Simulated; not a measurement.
Rg-, 112 electrons, occupied as [Rn] 5f14 6d10 7s2. Calculated with a radial shooting solver on a logarithmic mesh with Libxc functionals: scalar-relativistic Kohn-Sham, LDA (Slater exchange, Perdew-Wang correlation), spin-polarised, spherical densities, point nucleus; hard spherical wall at 2.5 bohr.

Unscreened Slater integrals over Kohn-Sham orbitals (cm^-1). They are taken over the spin-up orbitals. Empty in this configuration: 6f.

| integral | value |
|---|---|
| F0(7s,7s) | 123770 |
| F0(7s,6d) | 129040 |
| G2(7s,6d) | 47414 |
| F0(7s,6p) | 136470 |
| G1(7s,6p) | 25776 |
| F0(7s,5f) | 151250 |
| G3(7s,5f) | 13084 |
| F0(7s,6f) | 124080 |
| G3(7s,6f) | 55195 |
| F0(6d,6d) | 137490 |
| F2(6d,6d) | 79751 |
| F4(6d,6d) | 56155 |
| F0(6d,6p) | 147680 |
| F2(6d,6p) | 79537 |
| G1(6d,6p) | 92227 |
| G3(6d,6p) | 59783 |
| F0(6d,5f) | 163230 |
| F2(6d,5f) | 54495 |
| F4(6d,5f) | 28307 |
| G1(6d,5f) | 20138 |
| G3(6d,5f) | 18159 |
| G5(6d,5f) | 14659 |
| F0(6d,6f) | 129820 |
| F2(6d,6f) | 72405 |
| F4(6d,6f) | 50426 |
| G1(6d,6f) | 80225 |
| G3(6d,6f) | 54594 |
| G5(6d,6f) | 41330 |
| F0(6p,6p) | 163870 |
| F2(6p,6p) | 90893 |
| F0(6p,5f) | 191090 |
| F2(6p,5f) | 77257 |
| G2(6p,5f) | 38256 |
| G4(6p,5f) | 30181 |
| F0(6p,6f) | 137020 |
| F2(6p,6f) | 65394 |
| G2(6p,6f) | 41709 |
| G4(6p,6f) | 30750 |
| F0(5f,5f) | 266730 |
| F2(5f,5f) | 135280 |
| F4(5f,5f) | 89960 |
| F6(5f,5f) | 66768 |
| F0(5f,6f) | 151310 |
| F2(5f,6f) | 45126 |
| F4(5f,6f) | 22550 |
| F6(5f,6f) | 14585 |
| G0(5f,6f) | 13019 |
| G2(5f,6f) | 16186 |
| G4(5f,6f) | 13382 |
| G6(5f,6f) | 10829 |
| F0(6f,6f) | 124710 |
| F2(6f,6f) | 72426 |
| F4(6f,6f) | 52818 |
| F6(6f,6f) | 41512 |

Cost: the run behind this took 0.68 s of wall time on one thread (processor not recorded).
